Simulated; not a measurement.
`C[O][Al]([F])[SiH3]`. The species carries charge 0 and has multiplicity 1.

```xyz
11

C    -1.603   -1.086    0.922
O    -1.575   -0.061   -0.027
Al   -0.428    0.863   -0.824
F    -0.995    1.982   -1.892
Si    1.975    0.641   -0.489
H    -2.103   -1.966    0.507
H    -2.164   -0.764    1.805
H    -0.599   -1.387    1.248
H     2.276   -0.439    0.491
H     2.660    0.308   -1.768
H     2.556    1.910    0.028
```

(1) List the harmonic frequencies (cm⁻¹, unscaled) at PBE0-D4/def2-TZVP. (Estimate.)

(2) Is this a minimum?

(3) Give the ideal-gas thermochemistry at 298.15 K and 1 bar (rigid rotor, harmonic oscillator; point group Cs, symmetry number 1).

(4) And at 400, 500, 600, 800 and 1000 K?

(5) Rotational constants (cm⁻¹)?

Answers

(1) Computed: 37, 69, 88, 108, 147, 200, 225, 374, 457, 467, 707, 854, 877, 937, 938, 1182, 1192, 1240, 1487, 1494, 1502, 2207, 2217, 2219, 3007, 3073, 3089.

(2) Yes, all 27 modes are real.

(3) Zero-point energy 181.8 kJ/mol; H(298) − E = 207.7 kJ/mol; entropy 397.4 J/(mol·K), of which translation 167.3, rotation 117.4, vibration 112.7; G(298) − E = 89.2 kJ/mol. Modes under 100 cm⁻¹ are hindered rotations or soft bends, so the harmonic entropy is rough.

(4) 
```tsv
T (K)	H − E (kJ/mol)	S (J/mol/K)	G − E (kJ/mol)
400	221.1	436.0	46.7
500	236.0	469.2	1.4
600	252.4	498.9	-47.0
800	288.6	550.9	-152.1
1000	328.4	595.2	-266.8
```

(5) 0.1067, 0.06727, 0.0422.

Wall-clock times of runs on this molecule (11 atoms): PBE0-D4/def2-TZVP relaxation, 76 s; PBE0-D4/def2-TZVP vibrational analysis, 2.2 min. They ran on 4 threads of Arm Neoverse V2. The hosts were shared, and the program was a development build.
